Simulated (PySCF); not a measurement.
C2H10AlN, neutral, multiplicity 1. Atoms are numbered in the order given.

```xyz
14

Al    -1.5339     0.0599     0.0000
H     -1.9622    -0.6607     1.3734
H     -1.9622    -0.6607    -1.3734
H     -1.4544     1.6672     0.0000
C      1.1366     0.1148    -1.2201
N      0.4870    -0.3728     0.0000
C      1.1366     0.1148     1.2201
H      2.2080    -0.1449    -1.2437
H      1.0328     1.2084    -1.2645
H      0.6336    -0.3127    -2.0976
H      0.5230    -1.3943     0.0000
H      2.2080    -0.1449     1.2437
H      1.0328     1.2084     1.2645
H      0.6336    -0.3127     2.0976
```

The structure is a stationary point at PBE0-D3(BJ)/def2-SVP. The structure was generated by enumeration; whether it is a known compound was not checked.

Computed with PySCF with TDDFT-B3LYP/def2-SVPD.

Vertical excitations. Gas-phase values at a fixed geometry. State labels are in the subgroup Cs.

```tsv
state	symmetry	energy (eV)	λ (nm)	f	main pairs
S1	A"	5.98	207	0.014	HOMO→LUMO 97 %
S2	A'	6.05	205	0.019	HOMO−1→LUMO 98 %
S3	A"	6.89	180	0.030	HOMO→LUMO+1 91 %
S4	A'	6.96	178	0.015	HOMO−1→LUMO+1 84 %, HOMO−1→LUMO+2 14 %
S5	A"	7.19	172	0.000	HOMO→LUMO+2 75 %, HOMO−1→LUMO+3 14 %
S6	A'	7.21	172	0.007	HOMO−1→LUMO+2 74 %, HOMO−1→LUMO+1 13 %
S7	A'	7.32	169	0.001	HOMO−2→LUMO 94 %
S8	A"	7.44	167	0.001	HOMO−1→LUMO+3 61 %, HOMO→LUMO+4 22 %, HOMO→LUMO+2 15 %
S9	A'	7.47	166	0.027	HOMO→LUMO+3 89 %
S10	A"	7.49	166	0.065	HOMO→LUMO+4 75 %, HOMO−1→LUMO+3 22 %
T1	A"	5.79	214	0	HOMO→LUMO 87 %
T2	A'	5.84	212	0	HOMO−1→LUMO 87 %
T3	A"	6.68	186	0	HOMO→LUMO+1 59 %, HOMO→LUMO+2 25 %, HOMO→LUMO 10 %
T4	A'	6.71	185	0	HOMO−1→LUMO+1 70 %, HOMO−1→LUMO+2 14 %
```
Triplets are in the Tamm–Dancoff approximation, which puts them higher than full response would, so one can lie above its singlet here.
